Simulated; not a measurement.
The numbers below are computed, except where a source is named.
Es+, 98 electrons, occupied as [Xe] 4f14 5d10 5f11 6s1.5 6p6 7s1 6f0.5 (fractional occupations, a model configuration). Level of theory: scalar-relativistic Kohn-Sham, r2SCAN, spin-polarised, spherical densities, finite nucleus; open shells are filled with parallel spins first (spin-orbit coupling, left out, can overturn this in heavy ions); meta-GGA in the generalised Kohn-Sham scheme; Fermi nuclear charge, rms radius 5.85 fm (estimated from 0.836 A^(1/3) + 0.57 fm) (a radial shooting solver on a logarithmic mesh with Libxc functionals).

Unscreened Slater integrals over Kohn-Sham orbitals (eV). They are taken over the spin-up orbitals.

integral       value
F0(6f,6f)     2.3745
F2(6f,6f)     1.3247
F4(6f,6f)    0.88556
F6(6f,6f)    0.65565
F0(6f,7s)     2.9534
G3(6f,7s)    0.15960
F0(6f,5f)     2.9824
F2(6f,5f)   0.095124
F4(6f,5f)   0.017287
F6(6f,5f)  0.0087488
G0(6f,5f)   0.012344
G2(6f,5f)   0.011834
G4(6f,5f)  0.0086689
G6(6f,5f)  0.0066080
F0(6f,6p)     2.9765
F2(6f,6p)    0.16408
G2(6f,6p)  0.0073590
G4(6f,6p)  0.0060502
F0(7s,7s)     7.3485
F0(7s,5f)     9.2713
G3(7s,5f)    0.51705
F0(7s,6p)     8.9485
G1(7s,6p)    0.94151
F0(5f,5f)     22.285
F2(5f,5f)     10.972
F4(5f,5f)     7.1397
F6(5f,5f)     5.2343
F0(5f,6p)     17.417
F2(5f,6p)     7.5626
G2(5f,6p)     4.8793
G4(5f,6p)     3.6015
F0(6p,6p)     15.332
F2(6p,6p)     8.3579

Derived for the open shells (J is the average intra-shell exchange parameter used in DFT+U). 5f: F4/F2 = 0.651, F6/F2 = 0.477, J = (286 F2 + 195 F4 + 250 F6)/6435 = 0.9074 eV. 6f: F4/F2 = 0.669, F6/F2 = 0.495, J = (286 F2 + 195 F4 + 250 F6)/6435 = 0.1112 eV.

Time and hardware: the calculation behind this needed 0.39 s of wall time on one thread of Intel Xeon Platinum 8488C. The host was shared, so the time is rough.
